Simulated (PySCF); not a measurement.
PySCF was given this input:
```python
from pyscf import gto, scf, solvent

mol = gto.M(
    atom='''
Ge    0.067143   -0.360082    0.359111
C    -1.658920    0.091715   -0.433443
C    -2.676963    0.602860    0.238635
C     1.497512    0.731104   -0.399179
C     2.524875    0.248503   -1.078106
H    -0.023333   -0.147392    1.846401
H     0.394877   -1.808992    0.117012
H    -1.762770   -0.079496   -1.498406
H    -3.617560    0.854587   -0.229058
H    -2.611091    0.789447    1.299542
H     1.416494    1.802170   -0.255848
H     3.296540    0.878955   -1.495126
H     2.639238   -0.811770   -1.243519
''',
    basis='6-31g',
    charge=0,
    spin=0,
    verbose=4,
)

mf = scf.RHF(mol)
mf = mf.PCM()
mf.with_solvent.method = 'IEF-PCM'
mf.with_solvent.eps = 4.7113
mf.with_solvent.vdw_scale = 1.1
mf.kernel()
mf.analyze()
```

Predict the total energy from HF/6-31G, IEF-PCM(chloroform) run with PySCF.

-2231.0403 Eh

Predict the nuclear repulsion energy from HF/6-31G, IEF-PCM(chloroform).

323.3375 Eh

What dipole moment does HF/6-31G, IEF-PCM(chloroform) give?

0.78 D

What HOMO-LUMO gap does HF/6-31G, IEF-PCM(chloroform) give?

13.88 eV

What number of basis functions does HF/6-31G, IEF-PCM(chloroform) give?

79

Roughly what does it cost on one core?

very roughly 50 core-seconds.
